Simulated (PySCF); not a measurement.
C4H9, charge +1, singlet, at a GFN2-xTB geometry (a state made from the parent by changing its charge); CASCI(6,6)+NEVPT2/STO-3G (PySCF).

PySCF was given this input:
```python
from pyscf import gto, scf, mcscf, mrpt
import numpy

mol = gto.M(
    atom='''
C    -0.33367369    1.40776016   -0.05849622
C     0.00000000    0.00000000   -0.00000000
C     1.36861445   -0.41050607    0.23436692
C    -1.03494076   -0.99725409   -0.17587071
H     0.27397490    1.90194921   -0.82483171
H    -0.01490138    1.90370246    0.86516777
H    -1.38693174    1.60583294   -0.23873802
H     2.06448671    0.41586491    0.35245699
H     1.70398747   -1.06581064   -0.57731686
H     1.41511119   -1.06405738    1.11268261
H    -1.54464795   -0.83876845   -1.13285064
H    -0.67755497   -2.02169785   -0.11371898
H    -1.83352424   -0.83701520    0.55714883
''',
    basis='sto-3g',
    charge=1,
    verbose=4,
)

mf = scf.RHF(mol)
mf.kernel()
mc = mcscf.CASCI(mf, 6, 6)
mc.fix_spin_(ss=0.0)
mc.kernel()
occ = numpy.linalg.eigvalsh(mc.fcisolver.make_rdm1(mc.ci, mc.ncas, mc.nelecas))[::-1]
ss = mc.fcisolver.spin_square(mc.ci, mc.ncas, mc.nelecas)[0]
print('natural occupations', occ.round(4), ' <S^2>', round(ss, 4))
e2 = mrpt.NEVPT(mc).kernel()
print('E(NEVPT2) = %.10f' % (mc.e_tot + e2))
```

### Question
Predict the main parts of the log of this PySCF run.

### Answer

```
PySCF version 2.14.0

[INPUT] verbose = 4
[INPUT] num. atoms = 13
[INPUT] num. electrons = 32
[INPUT] charge = 1
[INPUT] spin (= nelec alpha-beta = 2S) = 0
[INPUT] symmetry False subgroup None
[INPUT] Mole.unit = angstrom
[INPUT] Symbol           X                Y                Z      unit          X                Y                Z       unit  Magmom
[...]
nuclear repulsion = 128.05498558543
number of shells = 21
number of NR pGTOs = 87
number of NR cGTOs = 29
basis = sto-3g
ecp = {}

******** <class 'pyscf.scf.hf.RHF'> ********
method = RHF
initial guess = minao
damping factor = 0
level_shift factor = 0
DIIS = <class 'pyscf.scf.diis.CDIIS'>
diis_start_cycle = 1
diis_space = 8
diis_damp = 0
SCF conv_tol = 1e-09
SCF conv_tol_grad = None
SCF max_cycles = 50
direct_scf = True
direct_scf_tol = 1e-13
Set gradient conv threshold to 3.16228e-05
Initial guess from minao.
init E= -155.538443641975
[...]
cycle= 1 E= -154.576013106563  delta_E= 0.962  |g|= 0.372  |ddm|= 3.98
[...]
cycle= 2 E= -154.624600690242  delta_E= -0.0486  |g|= 0.092  |ddm|= 0.628
[...]
cycle= 3 E= -154.628532078433  delta_E= -0.00393  |g|= 0.0307  |ddm|= 0.147
[...]
cycle= 4 E= -154.629024637312  delta_E= -0.000493  |g|= 0.00564  |ddm|= 0.0606
[...]
cycle= 5 E= -154.629050182917  delta_E= -2.55e-05  |g|= 0.002  |ddm|= 0.0107
[...]
cycle= 6 E= -154.629053461896  delta_E= -3.28e-06  |g|= 8.95e-05  |ddm|= 0.00546
[...]
cycle= 7 E= -154.629053466853  delta_E= -4.96e-09  |g|= 9.02e-06  |ddm|= 0.000222
[...]
cycle= 8 E= -154.629053466891  delta_E= -3.79e-11  |g|= 4.86e-07  |ddm|= 2.03e-05
[...]
Extra cycle  E= -154.629053466891  delta_E=    0  |g|= 1.08e-07  |ddm|= 7.79e-07
converged SCF energy = -154.629053466891

******** <class 'pyscf.mcscf.casci.CASCI'> ********
CAS (3e+3e, 6o), ncore = 13, nvir = 10
natorb = False
canonicalization = True
sorting_mo_energy = False
******** <class 'pyscf.fci.addons.SpinPenaltyFCISolver'> ********
max. cycles = 200
conv_tol = 1e-08
davidson only = True
linear dependence = 1e-12
level shift = 0.001
max iter space = 12
nroots = 1
pspace_size = 400
spin = None
Density matrix diagonal elements [1.99922576e+00 1.99808068e+00 1.99808069e+00 6.79076882e-04
 1.96688791e-03 1.96690199e-03]
CASCI converged
CASCI E = -154.632716016926  E(CI) = -8.64394833705234  S^2 = 0.0000000
natural occupations [1.9992e+00 1.9981e+00 1.9981e+00 2.0000e-03 2.0000e-03 7.0000e-04]  <S^2> 0.0

******** <class 'pyscf.mrpt.nevpt2.NEVPT'> ********
NEVPT2 (3e+3e, 6o), ncore = 13, nvir = 10
root = 0
Natural occ [1.99922576e+00 1.99808073e+00 1.99808071e+00 1.96687090e-03
 1.96685623e-03 6.79076882e-04]
Natural orbital (expansion on meta-Lowdin AOs) in CAS space
               #1        #2        #3        #4        #5
0 C 1s          -0.00003  -0.00147   0.00031  -0.00096   0.00268
0 C 2s          -0.01309   0.03316   0.00610   0.05274  -0.19005
0 C 2px          0.40898  -0.00003  -0.40679   0.35216   0.06134
0 C 2py          0.09276  -0.41391   0.00145  -0.01781   0.38554
0 C 2pz          0.06981   0.00042  -0.06954   0.06021   0.01009
1 C 1s           0.00007   0.00000  -0.00000   0.00000  -0.00000
1 C 2s          -0.01100  -0.00000   0.00000  -0.00000   0.00000
1 C 2px          0.00000  -0.02110   0.39901   0.40350  -0.00862
1 C 2py         -0.00000   0.40479   0.02147   0.00881   0.40935
1 C 2pz          0.00000  -0.00403   0.06818   0.06896  -0.00190
2 C 1s          -0.00003   0.00047  -0.00143   0.00281  -0.00051
2 C 2s          -0.01309  -0.02187   0.02567  -0.19096   0.04935
2 C 2px         -0.12537  -0.00061  -0.40833   0.35412   0.01649
2 C 2py         -0.40569  -0.41235   0.00087  -0.06332   0.38354
2 C 2pz         -0.02101   0.00032  -0.06980   0.06060   0.00242
3 C 1s          -0.00003   0.00100   0.00112  -0.00184  -0.00217
3 C 2s          -0.01309  -0.01130  -0.03177   0.13822   0.14070
3 C 2px         -0.28362  -0.00166  -0.40706   0.39198   0.04061
3 C 2py          0.31293  -0.41364  -0.00020  -0.03884   0.34513
3 C 2pz         -0.04880   0.00015  -0.06958   0.06704   0.00658
4 H 1s           0.16320  -0.14310  -0.14630  -0.19199  -0.07681
5 H 1s           0.16320  -0.14310  -0.14630  -0.19199  -0.07681
6 H 1s          -0.31482  -0.05193   0.35762   0.36595   0.12689
7 H 1s          -0.31482  -0.28374  -0.22378  -0.07308  -0.38037
8 H 1s           0.16320   0.19825  -0.05078   0.02948   0.20467
9 H 1s           0.16320   0.19825  -0.05078   0.02948   0.20467
10 H 1s          0.16320  -0.05515   0.19708   0.16251  -0.12786
11 H 1s         -0.31482   0.33567  -0.13383  -0.29287   0.25347
12 H 1s          0.16320  -0.05515   0.19708   0.16251  -0.12786
               #6
0 C 1s           0.00000
0 C 2s          -0.00000
0 C 2px          0.00973
0 C 2py         -0.00006
0 C 2pz         -0.05694
1 C 1s          -0.00000
1 C 2s           0.00000
1 C 2px         -0.14851
1 C 2py          0.00090
1 C 2pz          0.86885
2 C 1s           0.00000
2 C 2s          -0.00000
2 C 2px          0.00973
2 C 2py         -0.00006
2 C 2pz         -0.05694
3 C 1s          -0.00000
3 C 2s           0.00000
3 C 2px          0.00973
3 C 2py         -0.00006
3 C 2pz         -0.05694
4 H 1s           0.18843
5 H 1s          -0.18843
6 H 1s           0.00000
7 H 1s          -0.00000
8 H 1s           0.18843
9 H 1s          -0.18843
10 H 1s          0.18843
11 H 1s         -0.00000
12 H 1s         -0.18843
<CAS-nat-orb|mo-hf>  14     14       1.00000000
<CAS-nat-orb|mo-hf>  15     15      -0.57483389
<CAS-nat-orb|mo-hf>  15     16       0.81827011
<CAS-nat-orb|mo-hf>  16     15       0.81827011
<CAS-nat-orb|mo-hf>  16     16       0.57483389
<CAS-nat-orb|mo-hf>  17     19       0.98949679
<CAS-nat-orb|mo-hf>  18     18       0.98949679
<CAS-nat-orb|mo-hf>  19     17       1.00000000
Sr    (-1)',   E = -0.00643979818440
Si    (+1)',   E = -0.00326378268987
Sijrs (0)  ,   E = -0.07287185622350
Sijr  (+1) ,   E = -0.02803925076220
Srsi  (-1) ,   E = -0.03640275299174
Srs   (-2) ,   E = -0.00960939118041
Sij   (+2) ,   E = -0.01054799613545
Sir   (0)' ,   E = -0.03490747243010
Nevpt2 Energy = -0.202082300597691
E(NEVPT2) = -154.8347983175
```
